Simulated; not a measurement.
Problem. Name a neutral molecule of C, F, Si and H with ideal-gas entropy at 298 K and 1 bar (rigid rotor, harmonic PBE0-D4/def2-TZVP) between 373 and 389 J/(mol·K) and HOMO–LUMO gap (PBE0/def2-TZVPP) between 7.05 and 7.35 eV (PBE0-D4/def2-TZVP geometry).

Solution. `C[SiH](F)[SiH2]F` (373 J/(mol·K), 7.13 eV). Other molecules can fit too; these were computed, each in one conformer that needn't be the lowest.

Wall times of runs on this molecule (11 atoms): PBE0-D4/def2-TZVPP single point, 2.9 s; PBE0-D4/def2-TZVP vibrational analysis, 2.2 min. They ran on 4 threads of Arm Neoverse V1. The hosts were shared, and the program was a development build.
